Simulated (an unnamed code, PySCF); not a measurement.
Energy difference R1 → P1 + P2, each structure at its B3LYP-D3(BJ)/def2-TZVP stationary point, reached from a drawn start (curvature not checked).
R1, H7NO4Si (SMILES N[Si](O)(O)O.O) (charge 0, multiplicity 1):
```
atom    x (Å)    y (Å)    z (Å)
----  -------  -------  -------
N      1.1178  -0.1003  -0.8056
Si    -0.5445   0.3627  -0.6350
O     -0.6154   1.5263   0.5152
O     -1.1301   0.9699  -2.0310
O     -1.3941  -0.9838  -0.2511
H      1.3082  -0.8644  -1.4406
H      1.7766   0.6479  -0.9774
H     -0.3511   1.2260   1.3936
H     -2.0477   1.2538  -2.0460
H     -1.1569  -1.3675   0.6021
O      0.6466  -0.7941   1.9492
H      1.2332  -1.1766   2.6080
H      1.1573  -0.6999   1.1186
```
P1, H4O4Si (SMILES O[Si](O)(O)O) (charge 0, multiplicity 1):
```xyz
9

O      0.708     1.199    -0.858
Si     0.000     0.000     0.000
O     -1.042     0.723     1.033
O     -0.674    -1.015    -1.091
O      1.007    -0.906     0.916
H      0.909     2.014    -0.392
H     -1.335     0.211     1.791
H     -1.070    -0.621    -1.872
H      1.497    -1.604     0.473
```
P2, NH3 (SMILES N) (charge 0, multiplicity 1, Z-matrix in Å and degrees):
```
N
H 1 1.0136
H 1 1.0136 2 107.33
H 1 1.0136 2 107.32 3 -115.09
```

P less R. No zero-point or thermal terms. One arrangement of each flexible species, with no search for the lowest. No counterpoise correction.

Run with the unnamed code; PySCF for the D3/D4 terms. No computed number here is a measurement.

Q: One of these levels gives -5.61 kcal/mol for the reaction energy. Which?
(A) PBE0/def2-TZVPPD
(B) revPBE/def2-TZVPPD
(C) PBE-D4/def2-TZVPPD
(D) BLYP-D4/def2-TZVPPD

A: B, revPBE/def2-TZVPPD. The others give 0.03 (PBE-D4/def2-TZVPPD), -1.28 (BLYP-D4/def2-TZVPPD), -2.71 (PBE0/def2-TZVPPD)
